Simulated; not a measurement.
Reactions of C$_{3}$H$_{7}$FSi, SMILES `CC=C(F)[SiH3]`.

Program: an electronic-structure code. Geometries: PBE0-D4/def2-TZVP. ΔE: electronic, gas phase. CCSD(T)/CBS adds triple-zeta CCSD(T) − MP2 to the extrapolated MP2 energy (def2 sets, frozen cores). This one scheme is used for every species. Double bonds are as drawn, so ΔE can hold a change between cis and trans. DFT in def2-TZVPP. B3LYP here is the variant with VWN-RPA as its local correlation; programs differ in this. Triplets are unrestricted, without spin–orbit coupling. For Se outer-core shells are correlated without core-valence functions, which leaves a few kJ/mol of doubt a bond. Scalar relativity is left out up to krypton. Each species was taken in one conformer, which may not be the lowest.

| reaction | CCSD(T)/CBS(def2) (kJ/mol) |
| --- | --- |
| `C/C=C(\F)[SiH3]` + BH₃ → `B/C=C(\F)[SiH3]` + CH₄ | -69 |
| `C/C=C(\F)[SiH3]` + `[AlH2][SeH]` → `[AlH2][Se][SiH3]` + `C/C=C\F` | -69 |
| `C/C=C(\F)[SiH3]` + CH₃OH → `C/C=C(\F)OC` + SiH₄ | 36 |
| `C/C=C(\F)[SiH3]` → `C=C(F)[SiH3]` + `[CH2]` (triplet) | 448 |
| `C/C=C(\F)[SiH3]` + H₂ → `C=C(F)[SiH3]` + CH₄ | -55 |
| `C/C=C(\F)[SiH3]` → `C[C@@H]1C[Si@@H]1F` | -155 |
| `C/C=C(\F)[SiH3]` → `CC(C)[Si]F` | ? |
| `C/C=C(\F)[SiH3]` + SiH₄ → `CC=C([SiH3])[SiH3]` + H–F | -84 |
| `C/C=C(\F)[SiH3]` + H₂O → `C/C=C(\O)[SiH3]` + H–F | ? |
| `C/C=C(\F)[SiH3]` + `S[SiH]1CO1` → `[SiH3]S[SiH]1CO1` + `C/C=C\F` | ? |

(1) Fill in the missing values. (An estimate is asked.)

Largest T1 diagnostic: 0.013, for `S[SiH]1CO1`.

Answers

(1) The calculation gave: `C/C=C(\F)[SiH3]` → `CC(C)[Si]F`: -141.8 kJ/mol; `C/C=C(\F)[SiH3]` + H₂O → `C/C=C(\O)[SiH3]` + H–F: -5.9 kJ/mol; `C/C=C(\F)[SiH3]` + `S[SiH]1CO1` → `[SiH3]S[SiH]1CO1` + `C/C=C\F`: -65.0 kJ/mol.

Wall times of runs on species here (2 to 15 atoms): PBE0-D4/def2-TZVPP single point (21 runs), 0.05 to 4.9 s each; PBE0-D4/def2-TZVP relaxation (21 runs), 0.15 to 77 s each; PBE0-D4/def2-TZVP vibrational analysis (15 runs), 0.15 s to 4.6 min each; CCSD(T)/def2-TZVPP single point (21 runs), 0.1 s to 21 min each. They ran on 2 to 4 threads of various AMD EPYC, Arm Neoverse and Intel Xeon processors (where recorded). Some hosts were shared with other jobs. The program was a development build.
